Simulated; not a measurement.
Consider the substitution at a C–C bond: `CC(N)=O` + `CO[SiH](N)F` → `CN[SiH](F)OC` + `NC=O`.

Computed with an electronic-structure code on PBE0-D4/def2-TZVP structures; ΔE is electronic, products minus reactants. CBS: MP2 limit from def2 TZ/QZ plus the TZ coupled-cluster correction, frozen cores. This one scheme is used for every species. Functionals use def2-TZVPP. One conformer a species, not always the lowest.

| level | ΔE (eV) |
| --- | --- |
| PBE0-D4 | 0.64 |
| ωB97M-V | 0.66 |
| SCS-MP2/def2-QZVPP | 0.64 |
| CCSD/CBS(def2) | 0.67 |

What does CCSD(T)/CBS give? (Estimate.)

The program gave: +0.66 eV. The listed levels differ from it by -0.02, 0.00, -0.02, 0.01 eV.

Largest T1 diagnostic among the species: 0.016.

From PBE to PBE0 (25 % exact exchange), in def2-TZVPP and without D4, ΔE moves by +0.03 eV. The D4 term adds −0.04 eV with B3LYP and −0.02 eV with PBE0; it sums over pairs of atoms, weighted by their polarisabilities, and B3LYP, whose exchange is more repulsive, gets the larger term.

B3LYP here is the variant with VWN-RPA as its local correlation; programs differ in this.

CCSD(T)/CBS has its own doubt, a few kJ/mol and more with outer-core shells, so smaller differences from it don't rank the levels.

Wall times of runs on species here (6 to 14 atoms): PBE0-D4/def2-TZVPP single point (4 runs), 0.3 to 2.1 s each on 2 to 4 threads, plus one NVIDIA H100 GPU for one of the runs; PBE0-D4/def2-TZVP vibrational analysis (3 runs), 7 to 87 s each on 4 threads. They ran on various AMD EPYC and Arm Neoverse processors (where recorded). Some hosts and some GPUs were shared, and the program was a development build.
